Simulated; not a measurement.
Molecular dynamics of Cl2H3NSi

input.yaml

```yaml
crystal:
  periodic: [false, false, false]
  atoms:
    - { symbol: Si, position_ang: [-0.014148, 0.067386, -0.01745] }
    - { symbol: H, position_ang: [0.222908, 0.19006, 1.398497] }
    - { symbol: Cl, position_ang: [1.819899, -0.217138, -1.003786] }
    - { symbol: "N", position_ang: [-0.823059, 1.430327, -0.581063] }
    - { symbol: H, position_ang: [-1.108019, 1.569871, -1.558717] }
    - { symbol: H, position_ang: [-1.05221, 2.226372, 0.026561] }
    - { symbol: Cl, position_ang: [-1.111171, -1.684079, -0.394143] }
basis:
  gaussian: { orbitals: STO-3G }
hamiltonian:
  xc: cam_b3lyp
md:
  timestep: 0.5
  n_steps: 150
  ensemble: nve
  temperature: 100.0
  initial_velocities: maxwell_boltzmann
  seed: 229841
```

Run as:

```bash
$ dft run input.yaml --threads 1 --pin off --max-ram 2048MiB --backend cpu --events-out ev --progress --plain --runs-dir out
```

It starts from a relaxed structure.

Output, in part (one step line in 3, the closing report, with atoms numbered from 0):

```
md step     0: t =     0.00 fs  T =   100.0 K  F+E_penalty+E_count = -34078.96786431 eV  E_kin = 0.064630 eV  conserved = -34078.90323431 eV  (19 SCF iters)
md step     3: t =     1.50 fs  T =    90.6 K  F+E_penalty+E_count = -34078.96169053 eV  E_kin = 0.058523 eV  conserved = -34078.90316727 eV  (19 SCF iters)
md step     6: t =     3.00 fs  T =    73.9 K  F+E_penalty+E_count = -34078.95087724 eV  E_kin = 0.047773 eV  conserved = -34078.90310425 eV  (19 SCF iters)
md step     9: t =     4.50 fs  T =    62.4 K  F+E_penalty+E_count = -34078.94343720 eV  E_kin = 0.040305 eV  conserved = -34078.90313265 eV  (19 SCF iters)
md step    12: t =     6.00 fs  T =    51.2 K  F+E_penalty+E_count = -34078.93629259 eV  E_kin = 0.033117 eV  conserved = -34078.90317516 eV  (20 SCF iters)
md step    15: t =     7.50 fs  T =    33.2 K  F+E_penalty+E_count = -34078.92461097 eV  E_kin = 0.021475 eV  conserved = -34078.90313620 eV  (19 SCF iters)
md step    18: t =     9.00 fs  T =    16.7 K  F+E_penalty+E_count = -34078.91386674 eV  E_kin = 0.010814 eV  conserved = -34078.90305255 eV  (18 SCF iters)
md step    21: t =    10.50 fs  T =    16.8 K  F+E_penalty+E_count = -34078.91392764 eV  E_kin = 0.010840 eV  conserved = -34078.90308722 eV  (19 SCF iters)
md step    24: t =    12.00 fs  T =    27.0 K  F+E_penalty+E_count = -34078.92064184 eV  E_kin = 0.017467 eV  conserved = -34078.90317480 eV  (17 SCF iters)
md step    27: t =    13.50 fs  T =    31.7 K  F+E_penalty+E_count = -34078.92360238 eV  E_kin = 0.020458 eV  conserved = -34078.90314390 eV  (16 SCF iters)
md step    30: t =    15.00 fs  T =    35.2 K  F+E_penalty+E_count = -34078.92583862 eV  E_kin = 0.022753 eV  conserved = -34078.90308554 eV  (17 SCF iters)
md step    33: t =    16.50 fs  T =    48.0 K  F+E_penalty+E_count = -34078.93414981 eV  E_kin = 0.031025 eV  conserved = -34078.90312482 eV  (17 SCF iters)
md step    36: t =    18.00 fs  T =    62.8 K  F+E_penalty+E_count = -34078.94376104 eV  E_kin = 0.040565 eV  conserved = -34078.90319560 eV  (19 SCF iters)
md step    39: t =    19.50 fs  T =    66.1 K  F+E_penalty+E_count = -34078.94587794 eV  E_kin = 0.042693 eV  conserved = -34078.90318487 eV  (18 SCF iters)
md step    42: t =    21.00 fs  T =    60.0 K  F+E_penalty+E_count = -34078.94189350 eV  E_kin = 0.038786 eV  conserved = -34078.90310787 eV  (20 SCF iters)
md step    45: t =    22.50 fs  T =    58.3 K  F+E_penalty+E_count = -34078.94081167 eV  E_kin = 0.037700 eV  conserved = -34078.90311173 eV  (19 SCF iters)
md step    48: t =    24.00 fs  T =    60.4 K  F+E_penalty+E_count = -34078.94220006 eV  E_kin = 0.039017 eV  conserved = -34078.90318299 eV  (19 SCF iters)
md step    51: t =    25.50 fs  T =    53.9 K  F+E_penalty+E_count = -34078.93799774 eV  E_kin = 0.034839 eV  conserved = -34078.90315889 eV  (19 SCF iters)
md step    54: t =    27.00 fs  T =    43.3 K  F+E_penalty+E_count = -34078.93106588 eV  E_kin = 0.027987 eV  conserved = -34078.90307897 eV  (19 SCF iters)
md step    57: t =    28.50 fs  T =    43.1 K  F+E_penalty+E_count = -34078.93091789 eV  E_kin = 0.027826 eV  conserved = -34078.90309237 eV  (19 SCF iters)
md step    60: t =    30.00 fs  T =    51.0 K  F+E_penalty+E_count = -34078.93611367 eV  E_kin = 0.032947 eV  conserved = -34078.90316666 eV  (19 SCF iters)
md step    63: t =    31.50 fs  T =    53.4 K  F+E_penalty+E_count = -34078.93771334 eV  E_kin = 0.034543 eV  conserved = -34078.90316997 eV  (18 SCF iters)
md step    66: t =    33.00 fs  T =    49.9 K  F+E_penalty+E_count = -34078.93535123 eV  E_kin = 0.032250 eV  conserved = -34078.90310076 eV  (19 SCF iters)
md step    69: t =    34.50 fs  T =    52.6 K  F+E_penalty+E_count = -34078.93708779 eV  E_kin = 0.033983 eV  conserved = -34078.90310495 eV  (20 SCF iters)
md step    72: t =    36.00 fs  T =    60.4 K  F+E_penalty+E_count = -34078.94221214 eV  E_kin = 0.039023 eV  conserved = -34078.90318946 eV  (20 SCF iters)
md step    75: t =    37.50 fs  T =    58.1 K  F+E_penalty+E_count = -34078.94076426 eV  E_kin = 0.037576 eV  conserved = -34078.90318795 eV  (19 SCF iters)
md step    78: t =    39.00 fs  T =    46.1 K  F+E_penalty+E_count = -34078.93291641 eV  E_kin = 0.029814 eV  conserved = -34078.90310256 eV  (19 SCF iters)
md step    81: t =    40.50 fs  T =    40.0 K  F+E_penalty+E_count = -34078.92895302 eV  E_kin = 0.025862 eV  conserved = -34078.90309107 eV  (20 SCF iters)
md step    84: t =    42.00 fs  T =    42.3 K  F+E_penalty+E_count = -34078.93047434 eV  E_kin = 0.027313 eV  conserved = -34078.90316167 eV  (20 SCF iters)
md step    87: t =    43.50 fs  T =    40.1 K  F+E_penalty+E_count = -34078.92908584 eV  E_kin = 0.025910 eV  conserved = -34078.90317582 eV  (20 SCF iters)
md step    90: t =    45.00 fs  T =    31.2 K  F+E_penalty+E_count = -34078.92325306 eV  E_kin = 0.020155 eV  conserved = -34078.90309831 eV  (19 SCF iters)
md step    93: t =    46.50 fs  T =    29.7 K  F+E_penalty+E_count = -34078.92223875 eV  E_kin = 0.019165 eV  conserved = -34078.90307416 eV  (19 SCF iters)
md step    96: t =    48.00 fs  T =    39.7 K  F+E_penalty+E_count = -34078.92879748 eV  E_kin = 0.025643 eV  conserved = -34078.90315442 eV  (20 SCF iters)
md step    99: t =    49.50 fs  T =    46.9 K  F+E_penalty+E_count = -34078.93348967 eV  E_kin = 0.030311 eV  conserved = -34078.90317913 eV  (19 SCF iters)
md step   102: t =    51.00 fs  T =    46.5 K  F+E_penalty+E_count = -34078.93314051 eV  E_kin = 0.030033 eV  conserved = -34078.90310798 eV  (19 SCF iters)
md step   105: t =    52.50 fs  T =    50.9 K  F+E_penalty+E_count = -34078.93597696 eV  E_kin = 0.032890 eV  conserved = -34078.90308724 eV  (20 SCF iters)
md step   108: t =    54.00 fs  T =    63.9 K  F+E_penalty+E_count = -34078.94444379 eV  E_kin = 0.041285 eV  conserved = -34078.90315844 eV  (20 SCF iters)
md step   111: t =    55.50 fs  T =    72.3 K  F+E_penalty+E_count = -34078.94994135 eV  E_kin = 0.046747 eV  conserved = -34078.90319456 eV  (20 SCF iters)
md step   114: t =    57.00 fs  T =    69.5 K  F+E_penalty+E_count = -34078.94806819 eV  E_kin = 0.044933 eV  conserved = -34078.90313528 eV  (19 SCF iters)
md step   117: t =    58.50 fs  T =    66.0 K  F+E_penalty+E_count = -34078.94578685 eV  E_kin = 0.042687 eV  conserved = -34078.90309937 eV  (18 SCF iters)
md step   120: t =    60.00 fs  T =    68.1 K  F+E_penalty+E_count = -34078.94718228 eV  E_kin = 0.044018 eV  conserved = -34078.90316385 eV  (20 SCF iters)
md step   123: t =    61.50 fs  T =    64.4 K  F+E_penalty+E_count = -34078.94481969 eV  E_kin = 0.041625 eV  conserved = -34078.90319478 eV  (19 SCF iters)
md step   126: t =    63.00 fs  T =    49.5 K  F+E_penalty+E_count = -34078.93514389 eV  E_kin = 0.032023 eV  conserved = -34078.90312114 eV  (19 SCF iters)
md step   129: t =    64.50 fs  T =    37.0 K  F+E_penalty+E_count = -34078.92700592 eV  E_kin = 0.023931 eV  conserved = -34078.90307495 eV  (18 SCF iters)
md step   132: t =    66.00 fs  T =    35.5 K  F+E_penalty+E_count = -34078.92604890 eV  E_kin = 0.022915 eV  conserved = -34078.90313357 eV  (17 SCF iters)
md step   135: t =    67.50 fs  T =    34.5 K  F+E_penalty+E_count = -34078.92545734 eV  E_kin = 0.022282 eV  conserved = -34078.90317485 eV  (17 SCF iters)
md step   138: t =    69.00 fs  T =    26.9 K  F+E_penalty+E_count = -34078.92051082 eV  E_kin = 0.017398 eV  conserved = -34078.90311272 eV  (18 SCF iters)
md step   141: t =    70.50 fs  T =    24.2 K  F+E_penalty+E_count = -34078.91872297 eV  E_kin = 0.015660 eV  conserved = -34078.90306339 eV  (19 SCF iters)
md step   144: t =    72.00 fs  T =    35.2 K  F+E_penalty+E_count = -34078.92587416 eV  E_kin = 0.022747 eV  conserved = -34078.90312714 eV  (19 SCF iters)
md step   147: t =    73.50 fs  T =    48.2 K  F+E_penalty+E_count = -34078.93434680 eV  E_kin = 0.031160 eV  conserved = -34078.90318704 eV  (19 SCF iters)
md step   150: t =    75.00 fs  T =    52.2 K  F+E_penalty+E_count = -34078.93685413 eV  E_kin = 0.033717 eV  conserved = -34078.90313758 eV  (21 SCF iters)
Total energy: -34078.93694654 eV, -1252.3778332522 hartree
Atom 0 at    -0.033023     0.074515    -0.004461 Å, force     0.930600    -0.523670     0.434626 eV/Å
Atom 1 at     0.215225     0.136378     1.430706 Å, force    -0.101630     0.119584    -0.432451 eV/Å
Atom 2 at     1.822987    -0.219841    -1.012033 Å, force    -0.493325     0.117844     0.275389 eV/Å
Atom 3 at    -0.801617     1.440352    -0.581111 Å, force    -0.286799     0.218435    -0.398747 eV/Å
Atom 4 at    -1.069870     1.517384    -1.572130 Å, force    -0.016855     0.135750     0.054944 eV/Å
Atom 5 at    -1.140612     2.225905    -0.012010 Å, force     0.060283    -0.073363     0.102828 eV/Å
Atom 6 at    -1.106130    -1.687952    -0.395605 Å, force    -0.092273     0.005420    -0.036589 eV/Å
Dipole moment:    -0.377029     0.751181     0.297842 e Å
```

All steps were run. The conserved energy stayed within 0.027 meV per atom of its start (net change 0.014 meV per atom), so the integration is sound. Over the second half the temperature averaged 0.47 of the 100 K drawn at the start: a run that starts near a minimum puts about half its kinetic energy into the potential. A run of 0.075 ps of so small a system gives no equilibrium averages. Limits of this set-up: minimal basis.

The same pairs are bonded in the first frame and the last. Pairs count as bonded within 1.25 times the sum of covalent radii (0.12 Å more for H–H).

Last frame:

```xyz
7
Properties=species:S:1:pos:R:3
Si -0.033 0.074 -0.004
H 0.215 0.136 1.431
Cl 1.823 -0.220 -1.012
N -0.802 1.440 -0.581
H -1.070 1.517 -1.572
H -1.141 2.226 -0.012
Cl -1.106 -1.688 -0.396
```

Run time: 5.9 min on 1 thread of Intel(R) Xeon(R) Platinum 8259CL CPU @ 2.50GHz (Skylake/Cascade Lake) (shared host), peak memory 0.12 GiB.
